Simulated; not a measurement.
Program: an electronic-structure code. Geometries: PBE0-D4/def2-TZVP. ΔE: electronic, gas phase. CCSD(T)/CBS is the MP2 limit (def2-TZVPP, def2-QZVPP) plus CCSD(T) − MP2 in def2-TZVPP, frozen cores. DFT in def2-TZVPP. For Ga outer-core shells are correlated without core-valence functions, which leaves a few kJ/mol of doubt a bond. Scalar relativity is left out up to krypton. Each species was taken in one conformer, which may not be the lowest.

Consider the redistribution: `CBC1=CB1` + `O[CH2][GaH2]` → `CB[CH2][GaH2]` + `OC1=CB1`.

`CBC1=CB1`:

Z-matrix (Å, degrees):
```
C
B 1 1.562
H 1 1.097 2 108.4
H 1 1.095 2 110.3 3 -114.4
H 1 1.090 2 115.2 3 121.7
C 2 1.495 1 123.2 3 -122.1
H 2 1.201 1 119.8 3 61.4
B 6 1.508 2 144.4 1 -88.5
C 6 1.357 2 155.8 1 91.5
H 8 1.181 6 147.8 2 -0.1
H 9 1.081 6 135.0 2 0.1
```

`O[CH2][GaH2]`:

Cartesian coordinates in Å:
```
O 0.975 -1.087 0.065
C -0.325 -0.543 0.315
Ga -0.091 1.284 -0.448
H 1.013 -1.989 0.393
H -0.553 -0.529 1.387
H -1.105 -1.120 -0.196
H 0.466 2.444 0.456
H -0.379 1.540 -1.971
```

`CB[CH2][GaH2]`:

```xyz
12

C    -1.730    0.198    0.336
B    -0.330    0.857    0.098
C     0.700    0.311   -0.887
Ga    1.724   -1.016    0.198
H    -1.900   -0.011    1.398
H    -2.508    0.926    0.069
H    -1.914   -0.715   -0.236
H    -0.034    1.810    0.776
H     1.454    1.017   -1.242
H     0.286   -0.302   -1.694
H     3.147   -0.637    0.740
H     1.105   -2.438    0.444
```

`OC1=CB1`:

Z-matrix (Å, degrees):
```
C
C 1 1.346
B 1 1.470 2 62.7
O 1 1.325 2 138.0 3 -180.0
H 2 1.080 1 141.1 3 180.0
H 3 1.183 1 153.9 2 180.0
H 4 0.963 1 108.8 2 -180.0
```

```
             level  ΔE (eV)
            B2PLYP    -0.62
               PBE    -0.69
            r2SCAN    -0.69
              PBE0    -0.69
     HF/def2-TZVPP    -0.53
    MP2/def2-TZVPP    -0.71
   CCSD/def2-TZVPP    -0.64
CCSD(T)/def2-TZVPP    -0.67
```

(1) What does CCSD(T)/CBS give? (An estimate is asked.)

Largest T1 diagnostic among the species: 0.012.

## Answers

(1) The program gave: -0.65 eV. The listed levels differ from it by 0.03, -0.04, -0.04, -0.04, 0.12, -0.06, 0.01, -0.02 eV.

In def2-TZVPP, CCSD(T) changes the Hartree–Fock value by −0.14 eV (the triples alone add −0.03 eV) and MP2 changes it by −0.17 eV. The D4 term adds −0.03 eV with B3LYP and −0.02 eV with PBE0; it sums over pairs of atoms, weighted by their polarisabilities, and B3LYP, whose exchange is more repulsive, gets the larger term.

B3LYP here is the variant with VWN-RPA as its local correlation; programs differ in this.

CCSD(T)/CBS has its own doubt, a few kJ/mol and more with outer-core shells, so smaller differences from it don't rank the levels.

Wall-clock times of runs on species here (7 to 12 atoms): PBE0-D4/def2-TZVPP single point (4 runs), 1.9 to 3 s each on 2 to 4 threads; MP2/def2-QZVPP single point (4 runs), 11 to 26 s each on 2 to 4 threads; PBE0-D4/def2-TZVP relaxation (4 runs), 13 to 67 s each on 2 to 4 threads; PBE0-D4/def2-TZVP vibrational analysis (3 runs), 63 s to 2.8 min each on 2 threads; CCSD(T)/def2-TZVPP single point (4 runs), 25 s to 5.3 min each on 2 to 4 threads. They ran on various AMD EPYC, Arm Neoverse and Intel Xeon processors. The hosts were shared with other jobs. The program was a development build.
